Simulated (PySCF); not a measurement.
C2H12GeOSi2.
InChI=1S/C2H12GeOSi2/c1-6(3)2-5-4/h4,6H,2,5H2,1,3H3/t6-/m1/s1

Torsions of this conformer, `[CH3:1][Si@@H:2]([GeH3:3])[CH2:4][SiH2:5][OH:6]`: C1–Si2–C4–Si5 -49°, Si2–C4–Si5–O6 69°, H–O6–Si5–C4 -68°.

The closed-shell ground state was solved at several levels (PySCF, density fitting, gas phase). Isolated species at its PBE0-D3(BJ)/def2-SVP geometry (one conformer only). Relativistic effects, spin–orbit coupling among them, are left out although an element past zinc is present.

```json
{"level": "B97-2/pcSseg-1", "basis functions": "200", "total energy (Eh)": "-2814.9633", "HOMO (eV)": "-7.74", "LUMO (eV)": "0.27", "gap (eV)": "8.01", "dipole (D)": "1.24"}
{"level": "B3LYP/def2-SVPD", "basis functions": "245", "total energy (Eh)": "-2814.2516", "HOMO (eV)": "-7.69", "LUMO (eV)": "-0.32", "gap (eV)": "7.37", "dipole (D)": "1.23"}
```

Estimate the row for PBE0/pcSseg-1, a basis of 200 functions; the other rows only guide the guess.

Total energy -2813.7579 Eh, HOMO -7.97 eV, LUMO 0.26 eV, gap 8.23 eV, dipole 1.25 D.

Over all these levels, which gives the widest orbital gap and which the narrowest?

PBE0/pcSseg-1 (global hybrid, 25 % exact exchange) has the widest, 8.23 eV, and B3LYP/def2-SVPD (global hybrid, 20 % exact exchange) the narrowest, 7.37 eV. Functional and basis both differ between the two, so the spread mixes both effects.

How far do the dipole and the HOMO energy spread over the levels?

The dipole runs from 1.23 to 1.25 D (mean 1.24 D) and the HOMO from -7.97 to -7.69 eV.

Wall-clock times with 18 atoms in the input: B97-2/pcSseg-1 NMR shielding, 35 s; PBE0/pcSseg-1 NMR shielding, 43 s; TDDFT B3LYP/def2-SVPD, 7.7 min. They ran on one thread of Arm Neoverse V1. This isn't a like-for-like benchmark. The hosts were shared with other jobs, which can slow a run.
